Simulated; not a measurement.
The numbers below are computed, except where a source is named.
All-electron atom: Lv I in [Rn] 5f14 6d9 7s2 7p4 7d1 (a chosen configuration; the ground configuration is not known).

Code: a radial shooting solver on a logarithmic mesh with Libxc functionals. Model: Dirac Kohn-Sham, PBE, spin-unpolarised, spherical densities, point nucleus; open shells fill j = l - 1/2 first.

Energy parts (eV):
| part | energy |
|---|---|
| total | -1428996.52 |
| kinetic | 2220521.23 |
| electron-nucleus | -4127732.91 |
| Hartree | 498959.89 |
| exchange-correlation | -20744.74 |

Orbitals (lengths in bohr, moments of r in powers of bohr):
orbital  occ.  eigenvalue (eV)   <1/r>
1s1/2       2        -213591.6   215.8
2s1/2       2        -44249.90   58.53
2p1/2       2        -42845.42   57.90
2p3/2       4        -29394.94   29.99
3s1/2       2        -11954.21   19.97
3p1/2       2        -11347.44   19.71
3p3/2       4        -8069.334   12.28
3d3/2       4        -7260.266   12.18
3d5/2       6        -6734.373   11.21
4s1/2       2        -3488.110   8.351
4p1/2       2        -3204.095   8.175
4p3/2       4        -2258.609   5.669
4d3/2       4        -1861.725   5.502
4d5/2       6        -1717.409   5.152
4f5/2       6        -1198.097   4.944
4f7/2       8        -1155.142   4.815
5s1/2       2        -949.7118   3.832
5p1/2       2        -823.8453   3.693
5p3/2       4        -546.0884   2.729
5d3/2       4        -376.0117   2.531
5d5/2       6        -338.2796   2.386
5f5/2       6        -135.2305   2.044
5f7/2       8        -126.7126   1.991
6s1/2       2        -198.9030   1.730
6p1/2       2        -151.9228   1.608
6p3/2       4         -88.1133   1.201
6d3/2       4         -35.2773  0.9710
6d5/2       5         -29.5312  0.9054
7s1/2       2         -26.5797  0.6922
7p1/2       2         -14.9816  0.5840
7p3/2       2          -7.2184  0.4142
7d3/2       1          -0.6662  0.1626
7d5/2       0          -0.5887  0.1474

The highest occupied level is 7d3/2 at -0.666 eV. The density falls to 0.001 e/bohr^3 at r = 4.84 bohr. Summed over all electrons, <r^2> = 158.9 bohr^2, which gives a Langevin (diamagnetic) susceptibility term of -126 x 10^-6 cm^3/mol.

Time and hardware: the run behind this took 0.36 s on one thread (processor not recorded).
